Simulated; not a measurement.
Starting geometry of a relaxation: SiCl2(OH)2, start shape: trigonal monopyramidal, O at the apex.

```xyz
7

Si    -0.1450     0.0000    -0.7164
O     -0.1450     0.0000     1.1466
H     -1.0241     0.0000     1.5565
O      1.7180     0.0000    -0.7164
H      2.1280     0.0000     0.1627
Cl    -1.2659     1.9416    -0.7164
Cl    -1.2659    -1.9416    -0.7164
```
Charge 0, spin multiplicity 1.

The numbers are results of PBE-D3(BJ)/def2-TZVP, restricted, not measurements.

After 11 energy evaluations the energy has fallen by 3.15 eV and the intended bonds are there, in a shape that is tetrahedral. The end point (Cs): first-order saddle, 161i cm⁻¹. The lowest imaginary mode moves mainly H5, H3. The symmetry of the start probably held the run here.
Pushed off the saddle, the structure relaxes by a further 0.017 eV and now the bonds are those of the previous point, in a shape that is tetrahedral (now against before: another conformation, Cl–Si–O–H torsions 44/67/76/175° against 60/121°). The end point (C1): minimum.

Final geometry:
```xyz
7

Si    -0.1252     0.0699    -0.2317
O     -0.2243     0.0834     1.4059
H     -1.0720    -0.1862     1.7933
O      1.4434     0.2044    -0.6673
H      2.0516    -0.4412    -0.2728
Cl    -1.0905     1.6527    -1.0856
Cl    -0.9830    -1.6644    -0.9416
```

Another start of this set ends 0.010 eV lower at this level (tetrahedral; that end against this one: another conformation, H–O–Si–O torsions 158° against 54/167°; C2). Bonds are judged by distance (1.2 times the sum of covalent radii, 1.32 for bridging hydrogen, 1.5 where pieces are held stiffly; atoms across a flat four-ring of two O, N, S or halogen bridges, and doubly bridged s-block atoms, are not joined).
